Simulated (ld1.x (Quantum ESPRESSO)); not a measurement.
**Pseudopotential generation for N: PAW, PBE, scalar-relativistic.**

- Element: nitrogen
- Generator: ld1.x (Quantum ESPRESSO) 7.5
- Type: PAW
- Functional: PBE
- Relativity: scalar-relativistic
- Frozen core: [He]
- Valence charge: 5
- Reference configuration: 2s2 2p1 (charge +2)
- Partial waves: 2s (bound): rcut 0.80, rcutus 1.10 bohr; 2s channel at -2.05 Ry: rcut 0.80, rcutus 1.10 bohr; 2p (bound): rcut 1.65, rcutus 2.15 bohr; 2p channel at -0.15 Ry: rcut 1.65, rcutus 2.15 bohr
- Local potential: all-electron potential smoothed inside 1.25 bohr (lloc = -1)
- Core correction: Bessel-smoothed model core, default radius (core density twice the valence density)
- Augmentation charge: BESSEL, radius 0.70 bohr

All-electron outer shells of the reference configuration (PBE, scalar-relativistic, ld1.x):

```
shell  level (eV)  outermost node (bohr)  outermost maximum (bohr)
   2s      -49.16                   0.32                      0.96
   2p      -37.51                      –                      0.86
```

Calculated quality:

```
Cutoffs needed                            : 15 Ry and 30 Ry (the cutoffs (Ry, on a coarse ladder) from which the occupation-weighted sum of valence levels, in a spherical-Bessel basis at the reference potential, stays within 10 and 1 mRy of its value at 400 Ry)
Ghost test                                : no extra level below or beside the all-electron valence levels (s, p, d, f tested) (spherical-Bessel basis up to 400 Ry, 20 bohr box)
Configuration tests                       : test run stopped at test 3 of 7 (negative rho)
Lowest eigenvalue of the overlap operator : 0.55 (s channel)
```

Generation and tests took about 0.61 s on one core of a shared server CPU.
